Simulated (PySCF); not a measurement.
**SiGe3H10O2**

SiGe3H10O2 is a small molecule, neutral, singlet. The structure, one conformer, was relaxed in the gas phase by PBE0-D3(BJ)/def2-SVP. No frequency run checks that it is a minimum.

SMILES: [GeH3][O][SiH]([GeH3])[O][GeH3]

```xyz
16

Si   -0.550   -0.150    1.104
Ge   -1.537   -1.953   -0.109
O     1.091   -0.092    0.872
Ge    2.318   -0.744   -0.241
O    -1.247    1.244    0.550
Ge   -0.590    2.661   -0.309
H    -0.799   -0.259    2.570
H    -3.059   -2.001    0.130
H    -0.953   -3.327    0.285
H    -1.308   -1.770   -1.625
H     3.548   -1.075    0.614
H     1.740   -2.002   -0.916
H     2.628    0.347   -1.280
H     0.231    2.173   -1.518
H     0.290    3.471    0.658
H    -1.816    3.466   -0.762
```
Atom numbers follow the order of the file, from 1.

Shieldings: GIAO PBE0/pcSseg-1. Shifts are against computed references at the same level: H TMS (σ 31.27 ppm), Si TMS (σ 352.0 ppm). Core levels by delta-SCF with SCAN, pcX-2 on the ionised atom and pcseg-1 elsewhere, spin-free X2C (2p3/2 is the spin-free 2p value less a third of a first-order spin-orbit splitting); from the vacuum level, for chosen atoms.

(1) Give the shieldings and core levels atom by atom.

(2) By CAM-B3LYP/def2-SVPD (TDDFT singlets, Tamm-Dancoff triplets, ionisation by delta-SCF), where does absorption start, and what does vertical ionisation take?

Answers

(1) 
| atoms | bonded to | σ (ppm) | δ (ppm) | core level (eV) |
| --- | --- | --- | --- | --- |
| Si1 | 1 Ge + 2 O + 1 H | 354.1 | -2.1 | 2p3/2 107.21 |
| Ge2 | 1 Si + 3 H | 1697.7 | - | - |
| O3 | 1 Ge + 1 Si | 280.9 | - | 1s 537.25 |
| Ge4 | 1 O + 3 H | 1409.3 | - | - |
| O5 | 1 Ge + 1 Si | 284.5 | - | 1s 537.12 |
| Ge6 | 1 O + 3 H | 1421.3 | - | - |
| H7 | 1 Si | 25.54 | 5.72 | - |
| H8 H9 H10 | 1 Ge | 27.91 | 3.35 | - |
| H11 H12 H13 | 1 Ge | 26.02 | 5.25 | - |
| H14 H15 H16 | 1 Ge | 26.07 | 5.20 | - |

Values are those of this one static structure, with the three H of a rotating XH3 group averaged; atoms that internal rotation interchanges would show their mean in an NMR spectrum.

(2) The lowest singlet lies at 6.28 eV (f 0.009), the strongest of the first 6 at 7.32 eV (f 0.184), the lowest triplet at 5.80 eV; vertical ionisation takes 9.31 eV.

Shieldings and excitations lack spin-orbit coupling, which matters at and next to atoms heavier than Zn.

Cost: 3 timed runs behind this (inputs of 16 atoms) took 64 s to 4.7 min of wall time each, on one thread of Arm Neoverse N1. Of these: PBE0/pcSseg-1 NMR shielding, 88 s; TDDFT CAM-B3LYP/def2-SVPD, 4.7 min. Each time covers all that its run computed. The hosts were shared with other jobs.
